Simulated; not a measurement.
`C[Si](F)(S)Br` + H₂O → `C[Si](O)(F)S` + HBr at 400 K and 1 bar (formal hydrolysis of the Si–Br bond).

Calculated with an electronic-structure code (gas phase, PBE0-D4/def2-TZVP geometries, no zero-point term in ΔE). CCSD(T)/CBS adds triple-zeta CCSD(T) − MP2 to the extrapolated MP2 energy (def2 sets, frozen cores). This one scheme is used for every species. For Br outer-core shells are correlated without core-valence functions, which leaves a few kJ/mol of doubt a bond. Scalar relativity is left out up to krypton. Each species was taken in one conformer, which may not be the lowest.

```csv
species,CCSD(T)/CBS energy (Eh),H − E (kJ/mol),S (J/(mol·K))
`C[Si](F)(S)Br`,-3400.59521,169.9,407.8
H₂O,-76.37941,69.8,198.6
`C[Si](O)(F)S`,-903.05804,204.4,399.8
HBr,-2573.91920,27.6,207.2
```

H − E and S are ideal-gas, rigid-rotor, harmonic terms from PBE0-D4/def2-TZVP, for one conformer and one mirror image of each species. 1 Eh = 2625.50 kJ/mol, R = 8.31446 J/(mol·K).

By hand: ΔE, ΔH, ΔS and ΔG.

ΔE = (-903.05804) + (-2573.91920) − (-3400.59521) − (-76.37941) = -0.00262 Eh = -6.9 kJ/mol. Δ(H − E) = 204.4 + 27.6 − 169.9 − 69.8 = -7.7, so ΔH = -14.6 kJ/mol. ΔS = 399.8 + 207.2 − 407.8 − 198.6 = 0.6 J/(mol·K). ΔG = -14.6 − 400 × (0.6)/1000 = -14.8 kJ/mol.

By hand: the equilibrium constant, and the temperature at which ΔG would vanish if ΔH and ΔS stayed fixed.

log₁₀ K = −ΔG/(RT ln 10) = 1.9. ΔH and −TΔS have one sign here, so there is no such temperature. One of them is within its doubt of zero, so this could turn.

The number of gas molecules stays the same, so ΔS is small and ΔH decides. A doubt of 5 kJ/mol in ΔE shifts log₁₀ K by 0.7 here. Other conformers and mirror images would add mixing entropy, several J/(mol·K) or more a flexible species. These are equilibria of isolated gas molecules and say nothing of rates. Largest T1 diagnostic: 0.011 (customary marks: 0.02 for closed shells, 0.045 for open ones).

Wall-clock times of runs on species here (2 to 10 atoms): PBE0-D4/def2-TZVP relaxation (4 runs), 0.8 to 35 s each; PBE0-D4/def2-TZVP vibrational analysis (4 runs), 0.8 s to 2.6 min each. They ran on 2 to 4 threads of various AMD EPYC and Arm Neoverse processors (where recorded). Some hosts were shared, and the program was a development build.
